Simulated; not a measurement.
The same hydrogenolysis along the group B, Al, Ga.

Gas-phase electronic energies from the program, PBE0-D4/def2-TZVP geometries. CBS: MP2 limit from def2 TZ/QZ plus the TZ coupled-cluster correction, frozen cores. This one scheme is used for every species. DFT in def2-TZVPP. For Ga, Se outer-core shells are correlated without core-valence functions, which leaves a few kJ/mol of doubt a bond. Scalar relativity is left out up to krypton. One conformer a species, not always the lowest.

```tsv
reaction	CCSD(T)/CBS(def2) (kcal/mol)
`C[Se]BF` + H₂ → `FB[SeH]` + CH₄	-16.7
`C[Se][AlH][F]` + H₂ → `[F][AlH][SeH]` + CH₄	-19.0
`C[Se][GaH][F]` + H₂ → `[F][GaH][SeH]` + CH₄	?
```

Problem. Fill in the missing values. (Best estimate.)

Solution. The program gave: `C[Se][GaH][F]` + H₂ → `[F][GaH][SeH]` + CH₄: -17.4 kcal/mol.

Largest T1 diagnostic: 0.012, for `[F][GaH][SeH]`.

Wall times of runs on species here: PBE0-D4/def2-TZVP vibrational analysis (8 runs), 0.15 s to 2.2 min each. They ran on 2 to 4 threads of AMD EPYC 7R13 (where recorded). Some shared hosts; development build.
